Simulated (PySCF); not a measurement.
Br$_{2}$Sn, triplet, geometry from GFN2-xTB (such geometries of metal compounds can be far from the true shape) (the spin is typed, not shown lowest) (core potentials on Sn); WB97X/def2-SVP in PySCF.

Starting point, a job that works:

PySCF was given this input:
```python
from pyscf import gto, scf, dft

mol = gto.Mole()
mol.atom = '''
Sn
Br 1 2.701238
Br 1 2.701238 2 73.845438
'''
mol.basis = 'def2-svp'
mol.ecp = {'Sn': 'def2-svp'}
mol.charge = 0
mol.spin = 2
mol.verbose = 4
mol.build()

mf = dft.UKS(mol)
mf.xc = 'wb97x'
mf.kernel()
```

It converges to -5362.08688 Eh.

Edit:
```diff
 mf.xc = 'wb97x'
+mf.max_cycle = 4
 mf.kernel()
```

**Question.** Predict the outcome of the edited job.

**Answer.** max_cycle is too small for the SCF. The run doesn't converge: `SCF not converged.`.

Edit:
```diff
 mol.basis = 'def2-svp'
-mol.ecp = {'Sn': 'def2-svp'}
 mol.charge = 0
```

**Question.** Predict the outcome of the edited job.

**Answer.** The core potential that belongs to the basis was left out. The run ends without an error, but with the wrong result: -6792.77953 Eh against -5362.08688 Eh for the correct input (-1430.69 Eh). Signs: nuclear repulsion 885.39 Eh in place of 501.43 Eh; electrons (alpha, beta) 61, 59 in place of 47, 45; <S^2> 2.00 in place of 2.01.

Edit:
```diff
 Br 1 2.701238
-Br 1 2.701238 2 73.845438
+Br 1 2.701238 1 73.845438
 '''
```

**Question.** Predict the outcome of the edited job.

**Answer.** Row 3 names one atom for both the bond and the angle. The program stops before any SCF cycle: `numpy.linalg.LinAlgError: A singular matrix detected: slice(s) [0] are singular.`.

Edit:
```diff
 mol.spin = 2
+mol.max_memory = 4
 mol.build()
```

**Question.** Predict the outcome of the edited job.

**Answer.** max_memory was typed in GB, but PySCF reads MB. The program accepts it and gives the same energy as the correct input, -5362.08688 Eh, so here the slip does no harm.
